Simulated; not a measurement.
Ionisation ladder of ytterbium, from Yb LXVII to Yb LXX. Each ion is in the ground configuration listed by NIST, and IE = E(next ion) - E(this ion), with E = 0 for the bare nucleus. All-electron calculation, scalar-relativistic Kohn-Sham, LDA (Slater exchange, VWN5 correlation), spin-polarised, spherical densities, finite nucleus; open shells are filled with parallel spins first (spin-orbit coupling, left out, can overturn this in heavy ions); Fermi nuclear charge, rms radius 5.3108 fm. Program: a radial shooting solver on a logarithmic mesh with Libxc functionals.

| species | configuration | E (hartree) | IE, Delta-SCF (eV) | IE, NIST (eV) | kind | error (eV) |
|---|---|---|---|---|---|---|
| Yb LXVII | [He] 2s2 | -6479.7029 | 17076.0 | 17050 | theory | +26.0 |
| Yb LXVIII | [He] 2s1 | -5852.1705 | 17385.5 | 17365.4 | theory | +20.1 |
| Yb LXIX | [He] | -5213.2649 | 70271 | 70123.0 | theory | +147.9 |
| Yb LXX | 1s1 | -2630.8562 | 71589 | 71574.6 | theory | +14.6 |

Reference values: NIST Atomic Spectra Database (exp. = measured, semi-emp. = semi-empirical, theory = theoretical value adopted there). The ionisation energy per charge of the ion left behind rises most, in proportion, at Yb LXIX ([He]), from 255.67 to 1018.4 eV.

Cost: 4 timed runs behind this needed 0.04 to 0.06 s of wall time each, on one thread (processor not recorded).
